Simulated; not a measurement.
Eu IV, configuration [Xe] 4f6.

All-electron calculation, Dirac Kohn-Sham, XLYP, spin-unpolarised, spherical densities, finite nucleus; open shells fill j = l - 1/2 first; Fermi nuclear charge, rms radius 5.1115 fm. Program: a radial shooting solver on a logarithmic mesh with Libxc functionals.

Energy parts (eV):
part                      energy
total                 -295284.51
kinetic                321057.19
electron-nucleus      -722702.61
Hartree                112994.91
exchange-correlation    -6634.00

Orbitals (lengths in bohr, moments of r in powers of bohr):
| orbital | occ. | eigenvalue (eV) | <r> | <r^2> |
|---|---|---|---|---|
| 1s1/2 | 2 | -48353.33 | 0.02232 | 0.0006792 |
| 2s1/2 | 2 | -7962.597 | 0.09459 | 0.01062 |
| 2p1/2 | 2 | -7556.516 | 0.07906 | 0.007723 |
| 2p3/2 | 4 | -6908.216 | 0.08579 | 0.008961 |
| 3s1/2 | 2 | -1776.839 | 0.2492 | 0.07109 |
| 3p1/2 | 2 | -1601.308 | 0.2388 | 0.06633 |
| 3p3/2 | 4 | -1469.198 | 0.2517 | 0.07347 |
| 3d3/2 | 4 | -1165.114 | 0.2236 | 0.05887 |
| 3d5/2 | 6 | -1136.371 | 0.2276 | 0.06087 |
| 4s1/2 | 2 | -377.7750 | 0.5654 | 0.3610 |
| 4p1/2 | 2 | -309.9237 | 0.5782 | 0.3806 |
| 4p3/2 | 4 | -280.6387 | 0.6074 | 0.4197 |
| 4d3/2 | 4 | -168.8314 | 0.6458 | 0.4840 |
| 4d5/2 | 6 | -163.5580 | 0.6561 | 0.4994 |
| 5s1/2 | 2 | -72.5440 | 1.351 | 2.048 |
| 5p1/2 | 2 | -53.6425 | 1.502 | 2.550 |
| 5p3/2 | 4 | -49.4284 | 1.586 | 2.844 |
| 4f5/2 | 6 | -33.0885 | 0.8751 | 0.9897 |
| 4f7/2 | 0 | -32.4121 | 0.8860 | 1.016 |
| 5d3/2 | 0 | -24.8542 | 2.201 | 5.562 |
| 5d5/2 | 0 | -24.4495 | 2.237 | 5.740 |
| 6s1/2 | 0 | -22.7746 | 3.153 | 11.02 |
| 6p1/2 | 0 | -18.1014 | 3.568 | 14.15 |
| 6p3/2 | 0 | -17.3105 | 3.698 | 15.22 |

The highest occupied level is 4f5/2 at -33.088 eV. For comparison, the ionisation energy in NIST's Atomic Spectra Database is 42.9 eV (semi-empirical). In exact Kohn-Sham theory the highest level is minus the ionisation energy, but local and semilocal functionals leave it too shallow, through self-interaction and a potential that decays too fast; potentials with the right tail come closer.

Beside tabulated values, note that spin-unpolarised runs miss the spin-polarisation part of the exchange energy of open shells.

Time and hardware: the calculation behind this needed 0.18 s of wall time on one thread (processor not recorded).
